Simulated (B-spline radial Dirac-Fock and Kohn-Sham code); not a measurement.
# The Bk atom: differential elastic cross section for electrons at 383 eV

These are calculated numbers from a radial B-spline solver; the model is relativistic (Dirac) partial waves in the static field of the Dirac-Fock atom with Furness-McCarthy exchange, without polarisation or absorption potentials.

| θ (°) | dσ/dΩ (a₀²/sr) | Sherman function |
| --- | --- | --- |
| 0 | 194 | 0.000 |
| 0.5 | 192 | 0.000 |
| 1 | 188 | 0.000 |
| 2 | 173 | -0.001 |
| 4 | 125 | -0.002 |
| 8 | 44.0 | -0.005 |
| 12 | 15.3 | -0.004 |
| 16 | 7.90 | 0.012 |
| 24 | 4.86 | 0.054 |
| 32 | 2.44 | 0.081 |
| 45 | 0.120 | -0.477 |
| 60 | 1.39 | -0.025 |
| 75 | 0.441 | 0.122 |
| 90 | 0.138 | -0.386 |
| 105 | 0.428 | -0.233 |
| 120 | 0.0611 | -0.256 |
| 135 | 0.210 | 0.177 |
| 150 | 0.0106 | 0.561 |
| 165 | 0.664 | -0.039 |
| 180 | 1.64 | 0.000 |

The total elastic cross section is 17.3 a₀², the first transport cross section 4.37 a₀² and the second, weighted with (3/2) sin²θ, 6.31 a₀². The mean deflection is ⟨1 − cos θ⟩ = 0.253, and 9.1 % of the collisions scatter beyond 90°.

On this grid of angles the cross section has minima near 45°, 90°, 120°, 150°, from interference among the few low partial waves with large phase shifts.

Phase shifts modulo π (rad) for κ = −1 to −5: 1.168, -1.294, -0.612, -0.225, -0.015.
